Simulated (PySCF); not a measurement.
C₂H₁₀N₂O₂Si.
SMILES: `CN[Si@@](N)(O)OC`

The calculation used TDDFT PBE0/def2-SVPD, vertical, gas phase, core orbitals frozen in the response in PySCF 2.14.0, density-fitted response routines. Isolated species at its GFN2-xTB geometry (one conformer only). The geometry optimisation had not met its thresholds, so the values belong to a structure short of the stationary point.

Each state is given a Gaussian of 0.5 eV full width at half maximum, with ε(max) = 2.175×10⁸ f / Δν̃ (Δν̃ the width in cm⁻¹). The width is an assumption, not a result. The curve ends short of the highest state used, and states not computed would add to its high-energy end.

λ (nm), ε (L mol⁻¹ cm⁻¹) and a bar:
```
    174.8       2729 #############################
    176.8       2833 ##############################
    178.8       2835 ##############################
    180.9       2807 ##############################
    182.9       2782 #############################
    184.9       2726 #############################
    187.0       2569 ###########################
    189.0       2291 ########################
    191.0       1902 ####################
    193.1       1440 ###############
    195.1       1022 ###########
    197.1        677 #######
    199.2        420 ####
    201.2        271 ###
    203.2        198 ##
    205.3        178 ##
    207.3        189 ##
    209.3        212 ##
    211.4        234 ##
    213.4        245 ###
    215.4        241 ###
    217.5        223 ##
    219.5        195 ##
    221.5        161 ##
    223.6        124 #
    225.6         92 #
    227.6         66 #
    229.7         44 
    231.7         28 
    233.7         18 
    235.8         10 
    237.8          6 
    239.8          3 
    241.9          2 
    243.9          1 
    245.9          0
```

Task: Where are the band maxima, and which computed states make them?

Result: 214 nm (5.80 eV), ε about 250, made up of S1 (99%); 178 nm (6.98 eV), ε about 2800, made up of S2 (15%), S4 (32%) and S5 (47%) (ε in L mol⁻¹ cm⁻¹; maxima over ε = 5, shares over 10%). The states used: S1 5.79 eV (f 0.0045); S2 6.61 eV (f 0.035); S3 6.74 eV (f 0.0053); S4 6.94 eV (f 0.017); S5 7.13 eV (f 0.032); S6 7.41 eV (f 0.0035); S7 7.62 eV (f 0.0077); S8 7.69 eV (f 0.0047).

Task: Does any computed singlet lie in the visible range?

Result: No computed singlet lies in the visible range (380 to 750 nm); the lowest, at 214 nm, stands 2.53 eV above its violet end (3.26 eV).

Task: On this curve, what absorbance would a 10⁻⁴ mol/L sample give at 222 nm over a 1 cm path?

Result: 222 nm is 5.585 eV, where ε is about 150 L mol⁻¹ cm⁻¹, so A = ε c l ≈ 0.015 (Beer–Lambert, with the gas-phase spectrum and the assumed width).

Task: Coming from long wavelengths, where does ε first pass 100 L mol⁻¹ cm⁻¹?

Result: At about 225 nm (5.51 eV), 0.28 eV below S1.

Without π bonds the low states are Rydberg-like; a valence basis with one diffuse set may place them up to an eV too high.

The TDDFT PBE0/def2-SVPD run behind this (17 atoms in its input) took 82 s of wall time on one thread of Arm Neoverse N1, with a peak memory of 0.92 GiB. The host was shared, so the time is rough.
